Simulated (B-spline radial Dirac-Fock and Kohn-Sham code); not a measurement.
X-ray scattering factor of He⁺

System: He⁺ in the configuration 1s1.

Input file task.json (cfg lists n, l and occupation; rrms is the nuclear radius in fm):

```json
{"items": [{
  "Z": 2,
  "q": 1,
  "cfg": [[1, 0, 1]],
  "A": 4,
  "rrms": 1.6755,
  "do": ["scatter"],
  "s": [0.0, 0.07, 0.08, 0.1, 0.12, 0.14, 0.17, 0.2, 0.23, 0.28, 0.33, 0.39, 0.46, 0.55, 0.65, 0.77, 0.91, 1.08, 1.28, 1.52, 1.8, 2.14, 2.53],
  "pz": [0, 0.1, 0.14, 0.2, 0.29, 0.42, 0.6, 0.85, 1.2, 1.7, 2.5, 3.5, 5.1, 7.2, 10.0, 15.0, 21.0, 30.0, 43.0, 62.0, 88.0],
  "hv_scatter": [1000, 2000, 5000, 8047.8, 10000, 20000, 30000, 200000]
}]}
```

Launch: `python xray_run.py task.json out`

Calculated with an atomic code on a B-spline grid, using Dirac-Fock orbitals of the configuration average with a finite nucleus. f₀ is the Fourier transform of the spherical electron density, S the Waller-Hartree incoherent function, and s = sin θ/λ. The electron scattering factor follows from the Mott-Bethe formula f_e = 0.023934 Å⁻¹·(Z − f₀)/s².

```tsv
s (Å⁻¹)	f₀	S	f_e (Å)
0	1.000	0.000	–
0.07	0.973	0.052	5.014
0.08	0.966	0.068	3.869
0.1	0.947	0.103	2.520
0.12	0.925	0.145	1.787
0.14	0.900	0.190	1.343
0.17	0.858	0.265	0.946
0.2	0.811	0.343	0.712
0.23	0.761	0.421	0.560
0.28	0.676	0.544	0.404
0.33	0.591	0.651	0.310
0.39	0.496	0.754	0.237
0.46	0.398	0.841	0.181
0.55	0.297	0.912	0.135
0.65	0.213	0.955	0.101
0.77	0.144	0.979	0.075
0.91	0.092	0.991	0.055
1.08	0.056	0.997	0.040
1.28	0.033	0.999	0.029
1.52	0.018	1.000	0.021
1.8	0.010	1.000	0.015
2.14	0.005	1.000	0.010
2.53	0.003	1.000	0.007
```

f₀ starts at the number of electrons, 1, and has fallen to half at s ≈ 0.39 Å⁻¹. The sum of ⟨r²⟩ over the electrons is 0.7499 bohr². For an ion f_e diverges as s goes to zero, because of the net charge.
